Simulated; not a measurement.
A geometry optimisation was started from the structure below. [TiCl3(OSiH3)]+ (intended: bonds 3 Cl–Ti, 3 H–Si, 1 O–Si, 1 O–Ti), every atom displaced at random, sigma 0.40 A.

```xyz
9

Ti    -0.4646     0.5372     0.9545
Cl    -0.5213     3.1841     1.0783
Cl    -0.4920    -0.0063     2.6159
Cl    -3.0374     0.6679     0.2392
O     -0.2922     0.7639    -0.6520
Si     1.2870    -1.2535    -1.1922
H      2.0323    -1.3341     0.7677
H      1.3698    -0.5075    -1.9086
H      0.1184    -2.0517    -1.9029
```
Charge +1, spin multiplicity 2.

Problem. Does this structure survive relaxation with PBE0/def2-TZVP, unrestricted, and what comes out?

Solution. After 17 energy evaluations the energy has fallen by 344.5 kcal/mol and it returns to the intended bonding, Cl3Ti–O–SiH3. Against the start: Newly counted as bonds: O5–Si6 (2.62 → 1.73 Å), Si6–H7 (2.10 → 1.47 Å). The end point (C1): very flat minimum (lowest mode 11 cm⁻¹; its symmetry is not resolved).

Final geometry:
```xyz
9

Ti    -0.8355     0.7403     1.0383
Cl    -0.9032     2.9865     0.7137
Cl    -0.6155     0.0423     3.0406
Cl    -2.9315     1.2486     0.3276
O      0.1129    -0.1130    -0.0788
Si     1.1302    -1.0712    -1.0947
H      2.0961    -1.7050    -0.1778
H      1.7384    -0.1044    -2.0277
H      0.2081    -2.0241    -1.7413
```

At the end point <S²> = 0.76. The multiplicity was held at 2; other spin states were not compared, and one may lie lower. Bonds are judged by distance (1.2 times the sum of covalent radii, 1.32 for bridging hydrogen, 1.5 where pieces are held stiffly; atoms across a flat four-ring of two O, N, S or halogen bridges, and doubly bridged s-block atoms, are not joined).
